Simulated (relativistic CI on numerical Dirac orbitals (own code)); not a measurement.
# Electric-dipole lines of Mt107+

These numbers are calculated, not measured: Dirac-Coulomb-Breit CI, separate exchange-only KLI orbitals for each configuration, model QED (radiative potential, 1s self-energy scaled to tabulated hydrogen-like ionisation energies), unscaled Slater integrals (own radial code, finite nucleus).

CI space: 1s², 1s2s, 1s2p, 1s3s, 1s3p, 1s3d, 1s4s, 1s4p, 1s4d, 1s4f, 1s5s, 1s5p, 1s5d, 1s5f, 1s5g, 1s6s, 1s6p, 1s6d, 2s². Levels of other configurations are missing.

| λ vac (Å) | Lower | Upper | A (s⁻¹) | log gf | S velocity/length |
| --- | --- | --- | --- | --- | --- |
| 0.3733 | 1s2p ³P°1 [3] | 1s3d ³D2 [13] | 9.35e+15 | -0.01 | 1.00 |
| 0.5295 | 1s2p ³P°2 [6] | 1s3d ³D3 [16] | 8.55e+15 | 0.40 | 1.00 |
| 0.5310 | 1s2p ¹P°1 [7] | 1s3d ¹D2 [17] | 7.68e+15 | 0.21 | 1.00 |
| 1.0761 | 1s3d ³D3 [16] | 1s5f ³F°4 [45] | 6.20e+14 | -0.01 | 1.00 |
| 1.1748 | 1s2s ³S1 [2] | 1s2p ³P°2 [6] | 6.85e+14 | -0.15 | 1.01 |
| 1.4611 | 1s3p ³P°2 [12] | 1s4d ³D3 [27] | 9.32e+14 | 0.32 | 1.00 |
| 1.4617 | 1s3d ³D2 [13] | 1s4f ³F°3 [26] | 1.89e+15 | 0.63 | 1.00 |
| 1.4637 | 1s3d ³D1 [14] | 1s4f ³F°2 [28] | 1.70e+15 | 0.44 | 1.00 |
| 1.4648 | 1s3p ¹P°1 [15] | 1s4d ¹D2 [29] | 8.40e+14 | 0.13 | 1.00 |
| 1.5630 | 1s3d ³D3 [16] | 1s4f ³F°4 [30] | 1.86e+15 | 0.79 | 1.00 |
| 1.5642 | 1s3d ¹D2 [17] | 1s4f ¹F°3 [31] | 1.77e+15 | 0.66 | 1.00 |
| 3.1398 | 1s4p ³P°2 [22] | 1s5d ³D3 [41] | 1.88e+14 | 0.29 | 1.00 |
| 3.1414 | 1s4d ³D2 [23] | 1s5f ³F°3 [40] | 3.34e+14 | 0.54 | 1.00 |
| 3.1451 | 1s4d ³D1 [24] | 1s5f ³F°2 [42] | 3.01e+14 | 0.35 | 1.00 |
| 3.1470 | 1s4p ¹P°1 [25] | 1s5d ¹D2 [43] | 1.70e+14 | 0.10 | 1.00 |
| 3.3292 | 1s4f ³F°3 [26] | 1s5g ³G4 [44] | 5.77e+14 | 0.94 | 1.00 |
| 3.3294 | 1s4d ³D3 [27] | 1s5f ³F°4 [45] | 3.51e+14 | 0.72 | 1.00 |
| 3.3307 | 1s4f ³F°2 [28] | 1s5g ³G3 [46] | 5.49e+14 | 0.81 | 1.00 |
| 3.3317 | 1s4d ¹D2 [29] | 1s5f ¹F°3 [47] | 3.34e+14 | 0.59 | 1.00 |
| 3.4162 | 1s4f ³F°4 [30] | 1s5g ³G5 [48] | 5.77e+14 | 1.05 | 1.00 |
| 3.4173 | 1s4f ¹F°3 [31] | 1s5g ¹G4 [49] | 5.61e+14 | 0.95 | 1.00 |
| 3.9538 | 1s3s ³S1 [8] | 1s3p ³P°2 [12] | 1.13e+14 | 0.12 | 1.01 |
| 3.9607 | 1s3p ³P°1 [9] | 1s3d ³D2 [13] | 7.96e+13 | -0.03 | 1.00 |
| 5.7871 | 1s5p ³P°2 [36] | 1s6d ³D3 [58] | 5.45e+13 | 0.28 | 1.00 |
| 9.5806 | 1s4s ³S1 [18] | 1s4p ³P°2 [22] | 2.73e+13 | 0.27 | 1.01 |
| 9.5848 | 1s4p ³P°1 [19] | 1s4d ³D2 [23] | 2.40e+13 | 0.22 | 1.01 |
| 19.096 | 1s5p ³P°1 [33] | 1s5d ³D2 [37] | 8.34e+12 | 0.36 | 1.01 |
| 19.098 | 1s5s ³S1 [32] | 1s5p ³P°2 [36] | 8.82e+12 | 0.38 | 1.01 |
| 33.536 | 1s6p ³P°1 [51] | 1s6d ³D2 [55] | 3.39e+12 | 0.46 | 1.02 |
| 33.549 | 1s6s ³S1 [50] | 1s6p ³P°2 [54] | 3.48e+12 | 0.47 | 1.01 |

Terms are leading LS components. Brackets give the number of a level in order of energy, since labels repeat. The list gives strong lines, with weight on those to low levels, among the lowest 59 of 60 levels, so that lines to higher ones, which can be the strongest, are missing. Levels whose partners in the same complex of configurations lie outside the list can be far off, and so can their lines. Rates are taken at the computed energies, electric ones in the length gauge. A velocity-to-length ratio far from 1 marks an uncertain rate.

At this charge energies of transitions that change n are usually good to better than 1 %, and those within a shell (Δn = 0) to a few per cent.

LS names give the leading component of a level, which can be under half, so a name can repeat, a term be missing and a line seem to break the LS rules.

Timing: a run of the calculation behind this needed 2.1 s (wall time) on one thread (processor not recorded).
